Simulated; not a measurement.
All-electron atom: Am XII in [Hg] 5f2 6p2 (the NIST ground configuration). Method: non-relativistic Kohn-Sham, LB94 model potential, spin-polarised, spherical densities, point nucleus; open shells are filled with parallel spins first (spin-orbit coupling, left out, can overturn this in heavy ions); relativity is left out, which matters for an element this heavy; computed with a radial shooting solver on a logarithmic mesh with Libxc functionals.

Unscreened Slater integrals over Kohn-Sham orbitals (cm^-1). They are taken over the spin-up orbitals.

integral,value
"F0(6p,6p)",134580
"F2(6p,6p)",74273
"F0(6p,5f)",154860
"F2(6p,5f)",65834
"G2(6p,5f)",30283
"G4(6p,5f)",25142
"F0(6p,6s)",138360
"G1(6p,6s)",96305
"F0(6p,5d)",161130
"F2(6p,5d)",58090
"G1(6p,5d)",15584
"G3(6p,5d)",16026
"F0(5f,5f)",204640
"F2(5f,5f)",106380
"F4(5f,5f)",71340
"F6(5f,5f)",53114
"F0(5f,6s)",161720
"G3(5f,6s)",32921
"F0(5f,5d)",222580
"F2(5f,5d)",113920
"F4(5f,5d)",76152
"G1(5f,5d)",140690
"G3(5f,5d)",88611
"G5(5f,5d)",63881
"F0(6s,6s)",142640
"F0(6s,5d)",168860
"G2(6s,5d)",19811
"F0(5d,5d)",247110
"F2(5d,5d)",131690
"F4(5d,5d)",90292

Derived for the open shells (J is the average intra-shell exchange parameter used in DFT+U). 5f: F4/F2 = 0.671, F6/F2 = 0.499, J = (286 F2 + 195 F4 + 250 F6)/6435 = 8954 cm^-1. 6p: J = F2/5 = 14850 cm^-1.

The calculation behind this needed 0.27 s of wall time on one thread (processor not recorded).
